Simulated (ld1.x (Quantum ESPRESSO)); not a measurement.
## PBE RRKJ dataset for Pu (Z = 94), scalar-relativistic all-electron reference.

| Quantity | Value |
| --- | --- |
| Element | plutonium |
| Generator | ld1.x (Quantum ESPRESSO) 7.5 |
| Type | norm-conserving RRKJ (Kleinman–Bylander form) |
| Functional | PBE |
| Relativity | scalar-relativistic |
| Frozen core | [Rn] |
| Valence charge | 8 |
| Reference configuration | 5f6 6d0 7s1.5 7p0.5 |
| Partial waves | 7p (bound): rc 4.20 bohr; 6d (bound, empty): rc 3.75 bohr; 5f (bound): rc 1.75 bohr; 7s (bound): rc 3.45 bohr |
| Local potential | the s channel |
| Core correction | Bessel-smoothed model core inside 1.60 bohr |

- Cutoffs needed: 70 Ry and 100 Ry (the cutoffs (Ry, on a coarse ladder) from which the occupation-weighted sum of valence levels, in a spherical-Bessel basis at the reference potential, stays within 10 and 1 mRy of its value at 400 Ry)
- Ghost test: no extra level below or beside the all-electron valence levels (p, d, f, s tested) (spherical-Bessel basis up to 400 Ry, 20 bohr box)
- Largest excitation error: -4143 meV (all-electron minus pseudo) for 5f4 6d0 7s0 7p0, out of 7 test configurations

Run time: the run behind this took 3.2 s on one thread (processor not recorded).
